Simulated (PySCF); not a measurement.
These are PBE-D3(BJ)/def2-TZVP // PBE-D3(BJ)/def2-SVP (PySCF) values and carry that method's errors. Gas-phase values, no solvent. One relaxed conformer stands for a flexible species; it need not be the lowest. 

Reference species: [Au(H2O)(H)] (neutral, multiplicity 1).

- charge on the central atom (Mulliken): -0.15 e
- HOMO: -5.75 eV
- LUMO: -1.76 eV

After one change: the charge on the central atom (Mulliken) rises by 0.29 e; the HOMO decreases by 0.05 eV; the LUMO falls by 0.25 eV.

**Question.** Which change was made? The new species is one of these.
A. [Au(CNH)(CH3)]
B. [Au(CO)(H)]
C. [Au(H2O)(OH)]
D. [Au(CO)(CN)]

**Answer.** A, [Au(CNH)(CH3)]
